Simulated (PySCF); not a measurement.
The aim was a calculation of palladium atom (Pd), singlet (core potentials on Pd) with HF/def2-SV(P) run with PySCF.

Input for PySCF:
```python
from pyscf import gto, scf

mol = gto.Mole()
mol.atom = '''
Pd    0.00000000    0.00000000    0.00000000
Pd    0.00000000    0.00000000    0.00000000
'''
mol.basis = 'def2-sv(p)'
mol.ecp = {'Pd': 'def2-sv(p)'}
mol.verbose = 4
mol.build()

mf = scf.RHF(mol)
mf.kernel()
mf.analyze()
```

It wrote (shortened):

```
PySCF version 2.14.0

[INPUT] verbose = 4
[INPUT] num. atoms = 2
[INPUT] num. electrons = 36
[INPUT] charge = 0
[INPUT] spin (= nelec alpha-beta = 2S) = 0
[INPUT] symmetry False subgroup None
[INPUT] Mole.unit = angstrom
[INPUT] Symbol           X                Y                Z      unit          X                Y                Z       unit  Magmom
[INPUT]  1 Pd     0.000000000000   0.000000000000   0.000000000000 AA    0.000000000000   0.000000000000   0.000000000000 Bohr   0.0
[INPUT]  2 Pd     0.000000000000   0.000000000000   0.000000000000 AA    0.000000000000   0.000000000000   0.000000000000 Bohr   0.0

WARN: Atoms [0 1] have the same coordinates

WARN: Atoms [1 0] have the same coordinates

Traceback (most recent call last):
  File "input.py", line 11, in <module>
  File "site-packages/pyscf/gto/mole.py", line 2624, in build
  File "site-packages/pyscf/gto/mole.py", line 2854, in dump_input
  File "site-packages/pyscf/gto/mole.py", line 2440, in enuc
  File "site-packages/pyscf/gto/mole.py", line 1545, in classical_coulomb_energy
RuntimeError: Ill geometry
```

Problem. Why isn't this the intended calculation, and what should change?

Solution. The line of atom 1 was pasted twice. The program stops before any SCF cycle: `RuntimeError: Ill geometry`. Mend: delete the second copy.
```diff
 mol.atom = '''
-Pd    0.00000000    0.00000000    0.00000000
```
The mended run converges to -127.00035 Eh.
